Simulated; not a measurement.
The same hydrogenolysis along the group F, Cl, I.

Computed with an electronic-structure code on PBE0-D4/def2-TZVP structures; ΔE is electronic, products minus reactants. CBS: MP2 limit from def2 TZ/QZ plus the TZ coupled-cluster correction, frozen cores. This one scheme is used for every species. Functionals use def2-TZVPP. def2 core potentials past Kr. For I outer-core shells are correlated without core-valence functions, which leaves a few kJ/mol of doubt a bond. Close contacts that the SMILES don't draw, and that count in the energies: I···B 2.66 Å in `BB(C)I`.

```csv
reaction,CCSD(T)/CBS(def2) (kJ/mol)
`BB(C)F` + H₂ → `BBC` + H–F,?
`BB(C)Cl` + H₂ → `BBC` + HCl,80
`BB(C)I` + H₂ → `BBC` + HI,78
```

Task: Fill in the missing values. (Best estimate.)

Result: Computed: `BB(C)F` + H₂ → `BBC` + H–F: +111.8 kJ/mol.

Largest T1 diagnostic: 0.012, for `BB(C)I`.

Wall-clock times of runs on species here: PBE0-D4/def2-TZVP vibrational analysis (8 runs), 0.15 s to 2.2 min each. They ran on 2 threads of various AMD EPYC, Arm Neoverse and Intel Xeon processors (where recorded). Some shared hosts; development build.
